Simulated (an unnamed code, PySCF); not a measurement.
C₄H₈Cl₂Si (SMILES C=CC[Si](C)(Cl)Cl), singlet, at a GFN2-xTB geometry, with bond 9-1 at 1.8 times its length. Base run: CASSCF(2,3)/STO-3G (PySCF).

Input for PySCF:
```python
from pyscf import gto, scf, mcscf
import numpy

mol = gto.Mole()
mol.atom = '''
    C    -2.55486469   -0.97311245   -1.60919502
    C    -1.77864667   -1.30165834   -0.59344028
    C    -0.29624957   -1.46686817   -0.68521581
    Si    0.63465752    0.00288998    0.12195345
    C     2.52014409   -0.21995375    0.02109440
    Cl    0.08165760    0.14535317    2.07112651
    Cl    0.09619575    1.71193227   -0.82927820
    H    -3.61808118   -0.84970364   -1.49789696
    H    -1.83743028   -0.69213367   -3.38971772
    H    -2.20035229   -1.44619892    0.39221428
    H    -0.00566482   -2.39259984   -0.18638599
    H    -0.00329460   -1.55096213   -1.73210574
    H     3.03516914    0.62091015    0.47708454
    H     2.84205859   -1.11974471    0.53632330
    H     2.85544428   -0.28944357   -1.00908816
'''
mol.basis = 'sto-3g'
mol.verbose = 3
mol.build()

mf = scf.RHF(mol)
mf.kernel()
mc = mcscf.CASSCF(mf, 3, 2)
mc.fix_spin_(ss=0.0)
mc.kernel()
occ = numpy.linalg.eigvalsh(mc.fcisolver.make_rdm1(mc.ci, mc.ncas, mc.nelecas))[::-1]
ss = mc.fcisolver.spin_square(mc.ci, mc.ncas, mc.nelecas)[0]
print('natural occupations', occ.round(4), ' <S^2>', round(ss, 4))
```

Programs used: unnamed code, PySCF; a row that names a program was run with it.

The base run was repeated with changes; each row names its change, and settings that it needs were set with it.

```
change                                                ΔE vs base (kcal/mol)            natural occupations  <S^2> of the state
----------------------------------------------------  ---------------------  -----------------------------  ------------------
base                                                                  0.000                 1.89 0.11 0.00                0.00
code = unnamed; correction = SC-NEVPT2, all electrons                 -188.9                              -                   -
orbitals = fixed (CASCI)                                              21.46                 1.98 0.02 0.00                0.00
orbitals = fixed (CASCI); correction = SC-NEVPT2                        [?]                 1.98 0.02 0.00                0.00
active space = 4 electrons, 5 orbitals                               -55.62       1.88 1.73 0.27 0.12 0.00                0.00
active space = 10 electrons, 8 orbitals                                 [?]                            [?]                0.00
state_average = 2 states                                              11.16                              -                   -
active space = 4 electrons, 6 orbitals                               -55.82  1.88 1.73 0.27 0.12 0.00 0.00                0.00
conv_tol = 1e-5                                                       0.000                 1.89 0.11 0.00                0.00
start = MP2 natural orbitals                                            [?]                            [?]                0.00
solver = newton                                                       0.000                 1.89 0.11 0.00                0.00
```

### Question
Some entries are withheld; supply them.

### Answer

- orbitals = fixed (CASCI); correction = SC-NEVPT2, ΔE vs base (kcal/mol): -168.6
- active space = 10 electrons, 8 orbitals, ΔE vs base (kcal/mol): -61.86
- active space = 10 electrons, 8 orbitals, natural occupations: 2.00 2.00 1.99 1.88 1.73 0.27 0.12 0.01
- start = MP2 natural orbitals, ΔE vs base (kcal/mol): -25.93
- start = MP2 natural orbitals, natural occupations: 1.74 0.26 0.00

Active orbitals are taken around the Fermi level unless the row says otherwise; CASSCF can end in different local minima, and two programs can end on different orbitals. State-averaged rows give the lowest state.

The unnamed code warned in this series: the state or the total is in doubt.
